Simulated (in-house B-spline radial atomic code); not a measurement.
# PBE excitations of Fr II (Fr+)

Method: PBE. Computed with an all-electron radial atomic-structure program (B-spline basis): linear response of the closed shell [Xe] 4f14 5d10 6s2 6p6 with the functional's adiabatic kernel; scalar-relativistic (spin-free one-electron X2C), finite nucleus, no spin-orbit coupling, no double excitations, S, P, D and F terms only; shells from n = 4 respond. Only terms of natural parity with L up to 3 were computed.

Spin-orbit coupling is strong here, so these LS terms don't match observed levels.

Command:
```bash
python run_td.py task.json out
```
Settings (radii: box in bohr, nucleus in fm):
```
Z                        87
electrons                86
configuration            [Xe] 4f14 5d10 6s2 6p6
hamiltonian              x2c
method                   pbe,pbe
box_radius               41.61
rms_radius               5.6951
intervals                73
```

Cost of the run: 8.2 s on 1 thread of Arm Neoverse N1, with other jobs on the host.

The lowest states, in the order of their Tamm-Dancoff energies; the method's threshold (minus the highest occupied level) is 17.462 eV. Labels give the largest channel, * marks a mixed state, and oscillator strengths are full-response dipole values. Semilocal kernels can invert the small singlet-triplet splittings of Rydberg terms. Energies in eV:

```tsv
state	full response	Tamm-Dancoff	oscillator strength
6p → 7s 3P	11.287	11.304	-
6p → 7s 1P	?	?	?
6p → 6d 3P	12.731	12.767	-
6p → 6d 3F	12.813	12.857	-
6p → 6d 1F	13.423	13.432	-
6p → 7p 3S	13.788	13.797	-
6p → 7p 3D	13.975	13.980	-
6p → 7p 1D	?	?	-
6p → 7p 1S	14.591	14.644	-
6p → 6d 1P	14.715	14.865	2.21
6p → 8s 3P	15.544	15.545	-
6p → 8s 1P	15.605	15.610	0.165
```

Problem. Where does 6p → 7p 1D lie?

Solution. At 14.073 eV in full response, 14.077 eV in Tamm-Dancoff.

Problem. Where does 6p → 7s 1P lie?

Solution. At 11.651 eV in full response, 11.662 eV in Tamm-Dancoff, oscillator strength 0.479.

Problem. How large is the singlet-triplet splitting of 6p → 7s (P terms) in Tamm-Dancoff?

Solution. 0.358 eV, from the unrounded values.

Problem. What polarisabilities and dispersion coefficient does the method give?

Solution. Dipole 20.52 bohr³, quadrupole 126.8 bohr⁵, C6 212.2 hartree·bohr⁶ for two such species.
